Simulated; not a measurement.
Reactions of C8H16 (`CC1(C)CCCCC1`).

Computed with an electronic-structure code on PBE0-D4/def2-TZVP structures; ΔE is electronic, products minus reactants. CCSD(T)/CBS is the MP2 limit (def2-TZVPP, def2-QZVPP) plus CCSD(T) − MP2 in def2-TZVPP, frozen cores. This one scheme is used for every species, atoms too. Open shells (•) are unrestricted, without spin–orbit coupling. Spin–orbit coupling would lower the free atoms: a little for C. One conformer a species, not always the lowest.

Task: Order these by ΔE at CCSD(T)/CBS, lowest first. (Best estimate.)
A. `CC1(C)CCCCC1` + `O[SiH2]S` → `CO[SiH2]S` + `CC1CCCCC1`
B. `CC1(C)CCCCC1` + `BNC` → `BN(C)C` + `CC1CCCCC1`
C. `CC1(C)CCCCC1` + `O[Si]Cl` → `CO[Si]Cl` + `CC1CCCCC1`
D. `CC1(C)CCCCC1` + H₂ → `CC1CCCCC1` + CH₄
E. `CC1(C)CCCCC1` → `CC1CCCCC1` + `[CH2]` (triplet)
F. `CC1(C)CCCCC1` → 8 C• + 16 H•

Result: D (-14.8 kcal/mol), B (+6.4 kcal/mol), C (+13.8 kcal/mol), A (+16.3 kcal/mol), E (+105.4 kcal/mol), F (+2355.7 kcal/mol).

Largest T1 diagnostic: 0.014, for `CO[Si]Cl`.

Wall-clock times of runs on species here: PBE0-D4/def2-TZVP vibrational analysis (9 runs), 0.15 s to 5 min each. They ran on 2 to 4 threads of various AMD EPYC and Arm Neoverse processors (where recorded), plus one NVIDIA H100 GPU for one of the runs. Some shared hosts and GPUs; development build.
